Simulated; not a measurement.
The lawrencium ion Lr+, 102 electrons, occupied as [Rn] 5f14 7s2 (the NIST ground configuration). Method: Dirac Kohn-Sham, BLYP, spin-unpolarised, spherical densities, point nucleus; computed with a radial shooting solver on a logarithmic mesh with Libxc functionals.

Unscreened Slater integrals over Kohn-Sham orbitals (cm^-1). Large and small components are both included.

F0(7s1/2,7s1/2): 62270
F0(7s1/2,5f7/2): 79064
G3(7s1/2,5f7/2): 4086.5
F0(7s1/2,5f5/2): 79276
G3(7s1/2,5f5/2): 3800.5
F0(7s1/2,6p3/2): 75656
G1(7s1/2,6p3/2): 10729
F0(5f7/2,5f7/2): 198340
F2(5f7/2,5f7/2): 97696
F4(5f7/2,5f7/2): 63714
F6(5f7/2,5f7/2): 46783
F0(5f7/2,5f5/2): 201650
F2(5f7/2,5f5/2): 99457
F4(5f7/2,5f5/2): 64924
G2(5f7/2,5f5/2): 99256
G4(5f7/2,5f5/2): 64818
G6(5f7/2,5f5/2): 47623
F0(5f7/2,6p3/2): 144900
F2(5f7/2,6p3/2): 59352
G2(5f7/2,6p3/2): 35160
G4(5f7/2,6p3/2): 26254
F0(5f5/2,5f5/2): 205120
F2(5f5/2,5f5/2): 101410
F4(5f5/2,5f5/2): 66287
F0(5f5/2,6p3/2): 146070
F2(5f5/2,6p3/2): 58515
G2(5f5/2,6p3/2): 33101
G4(5f5/2,6p3/2): 24961
F0(6p3/2,6p3/2): 124680
F2(6p3/2,6p3/2): 67854

Timing: the run behind this took 0.25 s (wall time) on one thread (processor not recorded).
